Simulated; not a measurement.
Cost against result

The pair of Li⁺ (SMILES [Li+], atom 1) and CHF3 (SMILES FC(F)F, atoms 2–6), both closed shells, in one local arrangement (a lower one may exist), relaxed at PBE0-D4/def2-TZVP:

```
6
angstrom
Li 0.2484 0.2636 -2.0349
F -0.7298 0.7854 -0.3494
C -0.0387 -0.0371 0.5012
F -0.8172 -0.9923 0.8902
F 0.9283 -0.5542 -0.3205
H 0.4090 0.5346 1.3135
```

Interaction energies are counterpoise-corrected; the time is that of the whole pair.

Program: an electronic-structure code. Basis: as named in each row. Cores are frozen in the correlated methods. The outer core shell of Li, Na, Mg and K is correlated. B3LYP uses VWN-RPA correlation. Extrapolation: Hartree–Fock as exp(−7.88 √X), correlation as X^−2.97.

Times are rough, for one single point on 4 threads of a shared host (Intel Xeon Platinum 8259CL).

The estimate by CCSD(T) at an estimated basis limit (MP2 extrapolated from triple and quadruple zeta, plus CCSD(T) − MP2 in triple zeta) is -89.6 kJ/mol.

```json
{"method": "HF", "basis": "STO-3G", "time (s)": "under 1", "interaction energy (kJ/mol)": "-125.1", "method less estimate": "-35.5"}
{"method": "PBE-D4", "basis": "STO-3G", "time (s)": "under 1", "interaction energy (kJ/mol)": "-167.5", "method less estimate": "-77.9"}
{"method": "SPW92", "basis": "def2-SVP", "time (s)": "under 1", "interaction energy (kJ/mol)": "-100.7", "method less estimate": "-11.2"}
{"method": "PBE-D4", "basis": "def2-SVP", "time (s)": "under 1", "interaction energy (kJ/mol)": "-94.9", "method less estimate": "-5.3"}
{"method": "B3LYP-D4", "basis": "6-31G", "time (s)": "under 1", "interaction energy (kJ/mol)": "-89.8", "method less estimate": "-0.2"}
{"method": "PBE0-D4", "basis": "def2-SVP", "time (s)": "under 1", "interaction energy (kJ/mol)": "-93.3", "method less estimate": "-3.7"}
{"method": "CCSD(T)", "basis": "def2-SVP", "time (s)": "1", "interaction energy (kJ/mol)": "-86.2", "method less estimate": "3.4"}
{"method": "PBE-D4", "basis": "def2-TZVPPD", "time (s)": "1", "interaction energy (kJ/mol)": "-89.6", "method less estimate": "-0.1"}
{"method": "revPBE-D4", "basis": "def2-TZVPPD", "time (s)": "1", "interaction energy (kJ/mol)": "-85.4", "method less estimate": "4.2"}
{"method": "BLYP-D4", "basis": "def2-TZVPPD", "time (s)": "1", "interaction energy (kJ/mol)": "-90.2", "method less estimate": "-0.7"}
{"method": "PBE0-D4", "basis": "def2-TZVPPD", "time (s)": "1", "interaction energy (kJ/mol)": "-90.8", "method less estimate": "-1.3"}
{"method": "B3LYP-D4", "basis": "def2-TZVPPD", "time (s)": "2", "interaction energy (kJ/mol)": "-92.3", "method less estimate": "-2.8"}
{"method": "HSE06-D4", "basis": "def2-TZVPPD", "time (s)": "2", "interaction energy (kJ/mol)": "-90.8", "method less estimate": "-1.2"}
{"method": "r2SCAN-D4", "basis": "def2-TZVPPD", "time (s)": "2", "interaction energy (kJ/mol)": "-85.7", "method less estimate": "3.9"}
{"method": "wB97M-V", "basis": "def2-SVP", "time (s)": "2", "interaction energy (kJ/mol)": "-94.3", "method less estimate": "-4.7"}
{"method": "B2PLYP", "basis": "def2-TZVPPD", "time (s)": "3", "interaction energy (kJ/mol)": "-90.7", "method less estimate": "-1.1"}
{"method": "B97M-V", "basis": "def2-TZVPPD", "time (s)": "4", "interaction energy (kJ/mol)": "-87.5", "method less estimate": "2.1"}
{"method": "wB97X-V", "basis": "def2-TZVPPD", "time (s)": "4", "interaction energy (kJ/mol)": "-89.3", "method less estimate": "0.2"}
{"method": "wB97M-V", "basis": "def2-TZVPPD", "time (s)": "4", "interaction energy (kJ/mol)": "-90.4", "method less estimate": "-0.8"}
{"method": "MP2", "basis": "def2-QZVPPD", "time (s)": "7", "interaction energy (kJ/mol)": "-88.4", "method less estimate": "1.2"}
{"method": "CCSD(T)", "basis": "def2-TZVPPD", "time (s)": "32", "interaction energy (kJ/mol)": "-85.9", "method less estimate": "3.6"}
```

The T1 diagnostic stays at or below 0.013.
